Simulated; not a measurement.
Geometry (Å), basis def2-TZVPD:
```xyz
13

C     -2.32162     0.37088     0.18788
C     -0.84939     0.13278     0.07098
C     -0.00663     0.91900    -0.70526
C      1.35688     0.63012    -0.76098
C      1.86838    -0.44198    -0.04087
C      0.92743    -1.14902     0.69450
N     -0.32369    -0.90403     0.76106
H     -2.87408    -0.51016    -0.14421
H     -2.63569     1.22757    -0.40682
H     -2.59401     0.54669     1.23030
H     -0.41254     1.75223    -1.26322
H      2.01503     1.24267    -1.36606
H      2.91670    -0.70152    -0.05491
```

Output of a run of the program:

```
Functional definition: wB97M-V
integrals: 0.38 GiB planned
1529 factors; their error is unknown
integrals: 0.42 GiB planned
528 factors; integrals over basis functions are off by at most 1.4e-5 eV
0.60 GiB of the device are held for the grids
2.31 GiB of device memory are held for the factors and their scratch space
mean field: 3.14 GiB planned
mean field evaluation 1: about -7801.8218 eV, gradient 3.5e1 eV
mean field evaluation 2: about -7804.7972 eV, gradient 2.4e1 eV
mean field evaluation 4: about -7807.2512 eV, gradient 2.2e0 eV
mean field evaluation 8: about -7807.2913 eV, gradient 1.3e-1 eV
mean field evaluation 16: about -7807.2597 eV, gradient 4.9e-3 eV
mean field -7807.25971094 eV, -286.9115024265 hartree, gradient 3.9e-5 eV, S^2 0.755964; 0 other end points of the search recorded, 0 dependent functions left out
the calculation of the forces begins
reference -7807.25977450 eV, -286.9115047621 hartree; 25, 24 occupied and 288, 289 virtual orbitals, 1529 factors
Total energy: -7807.25977450 eV, -286.9115047621 hartree
Atom 0 at    -2.321616     0.370883     0.187885 Å, force    -0.061892    -0.017696     0.026217 eV/Å
Atom 1 at    -0.849385     0.132783     0.070975 Å, force     0.290217    -0.004018    -0.056046 eV/Å
Atom 2 at    -0.006626     0.919002    -0.705262 Å, force    -0.069933    -0.093871     0.086426 eV/Å
Atom 3 at     1.356885     0.630124    -0.760976 Å, force    -0.021204    -0.154667     0.123242 eV/Å
Atom 4 at     1.868377    -0.441979    -0.040867 Å, force    -0.032295     0.098211    -0.068933 eV/Å
Atom 5 at     0.927431    -1.149024     0.694501 Å, force    -0.151243     0.178183    -0.106186 eV/Å
Atom 6 at    -0.323686    -0.904030     0.761055 Å, force    -0.011710    -0.004570     0.005900 eV/Å
Atom 7 at    -2.874081    -0.510156    -0.144208 Å, force     0.036703     0.024879     0.003900 eV/Å
Atom 8 at    -2.635690     1.227567    -0.406817 Å, force     0.020974    -0.014680     0.007013 eV/Å
Atom 9 at    -2.594011     0.546690     1.230297 Å, force     0.029088    -0.003855    -0.033471 eV/Å
Atom 10 at    -0.412537     1.752231    -1.263217 Å, force    -0.010006    -0.000235     0.002220 eV/Å
Atom 11 at     2.015033     1.242672    -1.366064 Å, force    -0.003531    -0.008744     0.007442 eV/Å
Atom 12 at     2.916695    -0.701520    -0.054914 Å, force    -0.015168     0.001061     0.002275 eV/Å
Dipole moment:     0.008356     0.435901    -0.336863 e Å
```

Write an input that produces this run.

One answer among several that fit: 
Input:
```yaml
crystal:
  periodic: [false, false, false]
  atoms:
    - {symbol: C, position_ang: [-2.32161583, 0.37088273, 0.18788457]}
    - {symbol: C, position_ang: [-0.84938544, 0.13278303, 0.07097530]}
    - {symbol: C, position_ang: [-0.00662589, 0.91900151, -0.70526235]}
    - {symbol: C, position_ang: [1.35688451, 0.63012366, -0.76097593]}
    - {symbol: C, position_ang: [1.86837704, -0.44197946, -0.04086683]}
    - {symbol: C, position_ang: [0.92743149, -1.14902420, 0.69450120]}
    - {symbol: N, position_ang: [-0.32368649, -0.90402977, 0.76105526]}
    - {symbol: H, position_ang: [-2.87408054, -0.51015572, -0.14420813]}
    - {symbol: H, position_ang: [-2.63568999, 1.22756701, -0.40681683]}
    - {symbol: H, position_ang: [-2.59401088, 0.54668984, 1.23029734]}
    - {symbol: H, position_ang: [-0.41253698, 1.75223131, -1.26321708]}
    - {symbol: H, position_ang: [2.01503332, 1.24267206, -1.36606378]}
    - {symbol: H, position_ang: [2.91669523, -0.70151979, -0.05491411]}
basis:
  gaussian:
    orbitals: def2-TZVPD
hamiltonian:
  xc: {name: wB97M-V}
magnetization: {spin_polarized: true, initial_magnetization: 1}
output: {forces: true}
```
